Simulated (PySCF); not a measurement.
C2H10AlP (SMILES P.[CH3][AlH][CH3]), singlet, geometry from GFN2-xTB (such geometries of metal compounds can be far from the true shape). Base run: M062X/6-31G run with PySCF.

Here is a job for PySCF.
```python
from pyscf import gto, scf, dft, solvent

mol = gto.M(
    atom='''
Al   -0.45122950   -0.09073767    0.73990732
H    -1.34653401   -1.32915415    0.33355421
C     1.18551942   -0.53511871    1.78851034
H     1.40530319   -1.60999492    1.75641160
H     1.11034918   -0.27467789    2.85022634
H     2.08710006   -0.02833268    1.42059918
C    -1.32276215    1.69058444    0.53179142
H    -1.61935951    2.14750681    1.48256627
H    -2.23865491    1.62344151   -0.06931289
H    -0.68369513    2.43030978    0.03235362
P     0.44918581   -0.41837763   -1.63749337
H     0.70085982   -1.77697773   -1.66861594
H     1.24988691   -0.13779507   -2.73868656
H    -0.71360280   -0.52186589   -2.37730110
''',
    basis='6-31g',
    verbose=4,
)

mf = dft.RKS(mol)
mf.xc = 'm062x'
mf.kernel()
```

The base run was repeated with changes; each row names its change, and settings that it needs were set with it.

| change | ΔE vs base (kJ/mol) | dipole (D) | HOMO-LUMO gap (eV) |
|---|---|---|---|
| base | 0.00 | 3.24 | 9.06 |
| model = SS(V)PE; solvent = water | ___ | ___ | 9.43 |
| model = IEF-PCM; solvent = water; lebedev_order = 41 | -23.05 | 4.14 | 9.44 |
| model = IEF-PCM; solvent = water; vdw_scale = 1.4 | -14.66 | 3.95 | 9.31 |
| model = IEF-PCM; solvent = chloroform | -16.52 | 3.88 | 9.35 |
| model = IEF-PCM; solvent = dichloromethane | -19.59 | 4.00 | 9.39 |
| model = IEF-PCM; solvent = water; r_probe = 0.5 | -10.98 | 3.83 | 9.27 |
| model = IEF-PCM; solvent = water; lebedev_order = 11 | -22.63 | 4.12 | 9.43 |
| model = C-PCM; solvent = water | -23.11 | 4.14 | 9.44 |
| model = IEF-PCM; solvent = water; vdw_scale = 1.0 | ___ | ___ | ___ |
| model = IEF-PCM; solvent = n-hexane | ___ | ___ | ___ |
| model = COSMO; solvent = water | -22.94 | 4.13 | 9.44 |

What belongs in the gaps?


- model = SS(V)PE; solvent = water, ΔE vs base (kJ/mol): -22.50
- model = SS(V)PE; solvent = water, dipole (D): 4.10
- model = IEF-PCM; solvent = water; vdw_scale = 1.0, ΔE vs base (kJ/mol): -42.9
- model = IEF-PCM; solvent = water; vdw_scale = 1.0, dipole (D): 4.27
- model = IEF-PCM; solvent = water; vdw_scale = 1.0, HOMO-LUMO gap (eV): 9.64
- model = IEF-PCM; solvent = n-hexane, ΔE vs base (kJ/mol): -8.52
- model = IEF-PCM; solvent = n-hexane, dipole (D): 3.57
- model = IEF-PCM; solvent = n-hexane, HOMO-LUMO gap (eV): 9.22

The base is the gas phase, so ΔE is the electrostatic part of solvation at a fixed geometry, without cavity and dispersion terms.
